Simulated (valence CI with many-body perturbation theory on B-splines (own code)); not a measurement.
# E1 line list for Ds XCVIII

Computed by configuration interaction combined with many-body perturbation theory (CI+MBPT): three valence electrons over a frozen Dirac-Fock core [Ne], radial functions for each j: 11 s, 11 p, 9 d, 7 f, 5 g, 2 h, 1 i, with the one-electron correlation potential Σ1, the two-electron term Σ2, the three-electron term Σ3, Breit, model QED; selected CI, second order for the rest (own B-spline code, finite nucleus).

The last digits are not significant, and no measured levels were compared; by estimate large intervals hold to a few tenths of a per cent, small ones and those within an open d or f shell to about a per cent.

Lines 1 to 50 of 243 in falling wavelength, among levels below 534.42 Ry, chosen from the strongest by gf and those to the six lowest levels. Wavelengths and rates use the calculated energies. Electric multipoles are in the length gauge, E1 and E2 with the static RPA response of the core. Weak lines are less certain than strong ones. Lines between different terms over intervals too small for the method are left out, as are lines whose strength nearly cancels. The highest levels of a list are the least certain.

Levels are named by their leading jj configuration (3d3/2^4 stands for four electrons in 3d with j = 3/2), which in mixed levels can hold well under half, so a name can repeat and another be missing. Letters in brackets count levels of one name in rising energy.

```tsv
λ vac (Å)	Upper	Lower	A (s⁻¹)	S (a.u.)
46.67	(3s 3p1/2 3p3/2) J=3/2 [a]	(3s^2 3p3/2) J=3/2	3.95e+09	7.92e-04
45.25	(3p1/2 3p3/2 3d5/2) J=9/2	(3s 3p3/2 3d5/2) J=7/2 [b]	2.01e+10	9.20e-03
42.69	(3s 3p1/2 3d3/2) J=3/2 [a]	(3s 3p1/2 3p3/2) J=3/2 [b]	3.22e+09	4.94e-04
41.71	(3s 3p1/2 3p3/2) J=5/2	(3s^2 3p3/2) J=3/2	4.06e+10	8.73e-03
41.52	(3s 3p1/2 3d5/2) J=7/2	(3s^2 3d5/2) J=5/2	5.55e+10	1.57e-02
40.52	(3p1/2 3p3/2 3d3/2) J=7/2	(3s 3p3/2 3d3/2) J=5/2 [b]	3.47e+10	9.13e-03
40.38	(3s 3d3/2 3d5/2) J=7/2 [a]	(3s 3p3/2 3d5/2) J=5/2 [b]	3.21e+10	8.35e-03
39.57	(3s 3p1/2 3d3/2) J=3/2 [a]	(3s 3p1/2 3p3/2) J=5/2	3.65e+09	4.46e-04
39.33	(3p1/2 3p3/2 3d5/2) J=5/2 [a]	(3s 3p3/2 3d5/2) J=3/2 [a]	5.05e+10	9.10e-03
39.31	(3p1/2 3p3/2 3d3/2) J=7/2	(3s 3p3/2 3d3/2) J=7/2	4.16e+10	9.98e-03
39.15	(3s 3p1/2 3d5/2) J=5/2 [b]	(3s^2 3d5/2) J=5/2	4.68e+10	8.31e-03
38.72	(3s 3p1/2 3p3/2) J=3/2 [b]	(3s^2 3p3/2) J=3/2	6.55e+10	7.51e-03
38.66	(3s 3p1/2 3d5/2) J=3/2	(3s^2 3d5/2) J=5/2	6.32e+10	7.22e-03
38.42	(3s 3p1/2^2) J=1/2	(3s^2 3p1/2) J=1/2	1.05e+11	5.86e-03
38.15	(3s 3p1/2 3d3/2) J=5/2	(3s 3p1/2 3p3/2) J=3/2 [b]	3.00e+10	4.93e-03
37.74	(3s 3p3/2 3d3/2) J=5/2 [a]	(3s 3p3/2^2) J=5/2	5.44e+10	8.66e-03
37.63	(3p1/2^2 3p3/2) J=3/2	(3s 3p1/2 3p3/2) J=3/2 [b]	9.34e+10	9.82e-03
37.30	(3p1/2 3p3/2 3d3/2) J=5/2 [a]	(3s 3p3/2 3d3/2) J=5/2 [a]	7.38e+10	1.13e-02
37.20	(3p1/2^2 3d5/2) J=5/2	(3s 3p1/2 3d5/2) J=3/2	7.54e+10	1.15e-02
37.05	(3p1/2 3p3/2 3d5/2) J=3/2 [a]	(3s 3p3/2 3d5/2) J=5/2 [a]	9.77e+10	9.81e-03
36.84	(3p1/2 3p3/2 3d5/2) J=7/2 [b]	(3s 3p3/2 3d5/2) J=7/2 [a]	4.47e+10	8.83e-03
36.78	(3p1/2 3p3/2 3d5/2) J=5/2 [a]	(3s 3p3/2 3d5/2) J=5/2 [a]	4.86e+10	7.16e-03
36.76	(3p1/2^2 3d5/2) J=5/2	(3s 3p1/2 3d5/2) J=5/2 [b]	8.07e+10	1.19e-02
35.94	(3s 3p1/2 3d3/2) J=3/2 [a]	(3s 3p1/2 3p3/2) J=3/2 [a]	2.30e+10	2.11e-03
35.68	(3p1/2 3p3/2^2) J=3/2	(3s 3p3/2^2) J=5/2	1.19e+11	1.07e-02
35.64	(3s 3p1/2 3p3/2) J=1/2	(3s^2 3p3/2) J=3/2	7.57e+10	3.38e-03
35.64	(3s 3p1/2 3d3/2) J=5/2	(3s 3p1/2 3p3/2) J=5/2	2.15e+10	2.88e-03
35.56	(3p1/2^2 3d3/2) J=3/2	(3p1/2^2 3p3/2) J=3/2	1.10e+11	9.74e-03
35.47	(3p1/2 3p3/2 3d5/2) J=5/2 [b]	(3s 3p3/2 3d5/2) J=7/2 [a]	7.90e+10	1.04e-02
35.19	(3p1/2 3p3/2 3d3/2) J=5/2 [b]	(3s 3p3/2 3d3/2) J=7/2	1.19e+11	1.54e-02
35.18	(3p1/2^2 3p3/2) J=3/2	(3s 3p1/2 3p3/2) J=5/2	1.37e+11	1.18e-02
35.13	(3p1/2 3p3/2 3d5/2) J=7/2 [a]	(3s 3p3/2 3d5/2) J=9/2	1.14e+11	1.96e-02
35.10	(3p1/2^2 3d3/2) J=3/2	(3s 3p1/2 3d3/2) J=5/2	1.67e+11	1.43e-02
34.89	(3p1/2^2 3d5/2) J=5/2	(3s 3p1/2 3d5/2) J=7/2	1.53e+11	1.93e-02
34.65	(3p1/2 3p3/2 3d5/2) J=9/2	(3s 3p3/2 3d5/2) J=9/2	8.01e+10	1.64e-02
33.87	(3p1/2 3d3/2^2) J=3/2	(3p1/2 3p3/2 3d3/2) J=5/2 [b]	9.43e+10	7.23e-03
32.94	(3s 3p1/2 3d3/2) J=1/2	(3s 3p1/2 3p3/2) J=3/2 [b]	6.64e+09	2.34e-04
32.67	(3s 3p1/2 3d3/2) J=5/2	(3s 3p1/2 3p3/2) J=3/2 [a]	8.70e+07	8.99e-06
32.29	(3p1/2^2 3p3/2) J=3/2	(3s 3p1/2 3p3/2) J=3/2 [a]	2.12e+10	1.41e-03
30.82	(3s^2 3d3/2) J=3/2	(3s^2 3p3/2) J=3/2	2.97e+08	1.71e-05
30.82	(3s 3p1/2 3d3/2) J=3/2 [b]	(3s 3p1/2 3p3/2) J=3/2 [b]	1.80e+09	1.04e-04
29.15	(3s 3p1/2 3d3/2) J=3/2 [b]	(3s 3p1/2 3p3/2) J=5/2	3.71e+10	1.81e-03
28.77	(3s 3p1/2 3d3/2) J=1/2	(3s 3p1/2 3p3/2) J=3/2 [a]	1.37e+10	3.21e-04
27.14	(3s 3p1/2 3d3/2) J=3/2 [b]	(3s 3p1/2 3p3/2) J=3/2 [a]	8.04e+07	3.17e-06
15.61	(3s 3p1/2 3d5/2) J=5/2 [b]	(3s^2 3d3/2) J=3/2	4.93e+11	5.56e-03
15.28	(3p1/2^2 3d5/2) J=5/2	(3s 3p1/2 3d3/2) J=3/2 [b]	4.72e+11	4.99e-03
15.20	(3p1/2 3p3/2 3d5/2) J=9/2	(3s 3p3/2 3d3/2) J=7/2	3.43e+11	5.94e-03
15.18	(3s 3p3/2 3d5/2) J=3/2 [a]	(3s 3p3/2^2) J=3/2	9.77e+11	6.75e-03
15.08	(3p1/2 3p3/2 3d5/2) J=5/2 [a]	(3s 3p3/2 3d3/2) J=5/2 [b]	2.84e+11	2.88e-03
14.71	(3s 3d3/2 3d5/2) J=3/2 [b]	(3s 3p3/2 3d3/2) J=1/2 [b]	1.02e+12	6.44e-03
```

Cost: the calculation behind this took 83 s of wall time on one thread of Arm Neoverse V2. The host was shared with other jobs, which can slow a run.
